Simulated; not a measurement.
Species: Fr V. Configuration: [Hg] 6p3.

Calculated with a radial shooting solver on a logarithmic mesh with Libxc functionals: non-relativistic Kohn-Sham, exchange-only LDA, spin-polarised, spherical densities, point nucleus; open shells are filled with parallel spins first (spin-orbit coupling, left out, can overturn this in heavy ions); relativity is left out, which matters for an element this heavy.

Energy parts (eV):
total: -611108.64
kinetic: 611108.64
electron-nucleus: -1448996.79
Hartree: 237080.39
exchange: -10300.88

Orbitals (lengths in bohr, moments of r in powers of bohr; r(max) is where P^2 peaks):
| orbital | occ. | eigenvalue (eV) | r(max) |
|---|---|---|---|
| 1s up | 1 | -89378.75 | 0.01155 |
| 1s down | 1 | -89378.65 | 0.01155 |
| 2s up | 1 | -15322.42 | 0.06260 |
| 2s down | 1 | -15322.38 | 0.06260 |
| 2p up | 3 | -14796.79 | 0.04846 |
| 2p down | 3 | -14796.72 | 0.04846 |
| 3s up | 1 | -3791.268 | 0.1699 |
| 3s down | 1 | -3791.207 | 0.1699 |
| 3p up | 3 | -3536.767 | 0.1593 |
| 3p down | 3 | -3536.697 | 0.1593 |
| 3d up | 5 | -3059.941 | 0.1245 |
| 3d down | 5 | -3059.877 | 0.1245 |
| 4s up | 1 | -931.4993 | 0.3737 |
| 4s down | 1 | -931.3881 | 0.3737 |
| 4p up | 3 | -816.8641 | 0.3710 |
| 4p down | 3 | -816.7471 | 0.3710 |
| 4d up | 5 | -603.6479 | 0.3597 |
| 4d down | 5 | -603.5271 | 0.3597 |
| 4f up | 7 | -310.8143 | 0.3099 |
| 4f down | 7 | -310.6906 | 0.3099 |
| 5s up | 1 | -214.4130 | 0.7872 |
| 5s down | 1 | -214.0895 | 0.7873 |
| 5p up | 3 | -172.5890 | 0.8181 |
| 5p down | 3 | -172.2186 | 0.8181 |
| 5d up | 5 | -101.4337 | 0.9032 |
| 5d down | 5 | -100.8162 | 0.9022 |
| 6s up | 1 | -58.0947 | 1.734 |
| 6s down | 1 | -55.1105 | 1.715 |
| 6p up | 3 | -46.5635 | 1.905 |
| 6p down | 0 | -43.4094 | 1.887 |

The highest occupied level is 6p up at -46.564 eV. The electron density at the nucleus is 4.737e+05 e/bohr^3. Virial ratio -V/T = 2.00000. Summed over all electrons, <r^2> = 46.92 bohr^2, which gives a Langevin (diamagnetic) susceptibility term of -37.2 x 10^-6 cm^3/mol. Spin moment in Bohr magnetons: 3. The density falls to 0.001 e/bohr^3 at r = 3.67 bohr.

The calculation behind this needed 0.46 s of wall time on one thread (processor not recorded).
